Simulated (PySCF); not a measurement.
Ground-state electric properties of a mixed set of molecules.

All values: PBE0/def2-SVPD (PySCF) at GFN2-xTB geometries, gas phase, one conformer each. Core orbitals are frozen in the response; Δα² is half the sum of the squared differences of the principal polarisabilities.

Question: Rank by polarisability anisotropy Δα, lowest first.
A. `[CH2:1]=[CH:2][CH2:3][C:4](=[CH2:5])[O:6][CH3:7]` with C1–C2–C3–C4 120°, C2–C3–C4–C5 -102°, C3–C4–O6–C7 -177°
B. `[CH3:1][O:2][C@@H:3]1[CH:4]=[CH:5][C@@H:6]1[CH3:7]` with C1–O2–C3–C4 -75°
C. `[CH2:1]=[CH:2][CH2:3]/[C:4]([C:5]#[N:6])=[CH:7]/[O:8][CH3:9]` with C1–C2–C3–C4 -120°, C2–C3–C4–C5 -77°, C4–C7–O8–C9 -179°
D. `[CH3:1][SiH2:2][C:3]#[C:4][SiH2:5][CH2:6][SiH3:7]` with C4–Si5–C6–Si7 177°

Answer: B (3.30 Å³), A (4.07 Å³), C (5.99 Å³), D (11.86 Å³).

Question: Rank by dipole moment, highest first.
A. `[CH3:1][O:2][C@@H:3]1[CH:4]=[CH:5][C@@H:6]1[CH3:7]` with C1–O2–C3–C4 -75°
B. `[CH3:1][SiH2:2][C:3]#[C:4][SiH2:5][CH2:6][SiH3:7]` with C4–Si5–C6–Si7 177°
C. `[CH2:1]=[CH:2][CH2:3]/[C:4]([C:5]#[N:6])=[CH:7]/[O:8][CH3:9]` with C1–C2–C3–C4 -120°, C2–C3–C4–C5 -77°, C4–C7–O8–C9 -179°

Answer: C (5.72 D), A (1.05 D), B (0.65 D).

All values together:

| SMILES | formula | μ (D) | HOMO (eV) | LUMO (eV) | α (Å³) | Δα (Å³) | electrons | α per electron (Å³) |
| --- | --- | --- | --- | --- | --- | --- | --- | --- |
| C=CC/C(C#N)=C/OC | C7H9NO | 5.72 | -6.97 | -1.06 | 14.31 | 5.99 | 66 | 0.217 |
| C[SiH2]C#C[SiH2]C[SiH3] | C4H12Si3 | 0.65 | -7.89 | -0.52 | 19.82 | 11.86 | 78 | 0.254 |
| C=CCC(=C)OC | C6H10O | 0.92 | -6.65 | 0.20 | 11.65 | 4.07 | 54 | 0.216 |
| CO[C@@H]1C=C[C@@H]1C | C6H10O | 1.05 | -7.26 | 0.12 | 10.97 | 3.30 | 54 | 0.203 |

Conformers: `[CH2:1]=[CH:2][CH2:3]/[C:4]([C:5]#[N:6])=[CH:7]/[O:8][CH3:9]` with C1–C2–C3–C4 -120°, C2–C3–C4–C5 -77°, C4–C7–O8–C9 -179°; `[CH3:1][SiH2:2][C:3]#[C:4][SiH2:5][CH2:6][SiH3:7]` with C4–Si5–C6–Si7 177°; `[CH2:1]=[CH:2][CH2:3][C:4](=[CH2:5])[O:6][CH3:7]` with C1–C2–C3–C4 120°, C2–C3–C4–C5 -102°, C3–C4–O6–C7 -177°; `[CH3:1][O:2][C@@H:3]1[CH:4]=[CH:5][C@@H:6]1[CH3:7]` with C1–O2–C3–C4 -75°.

Timing: 4 timed runs behind this (TDDFT PBE0/def2-SVPD; inputs of 17 to 19 atoms) needed 34 s to 1.7 min of wall time each, on one thread of various Arm Neoverse and Intel Xeon processors. The hosts were shared with other jobs, which can slow a run.
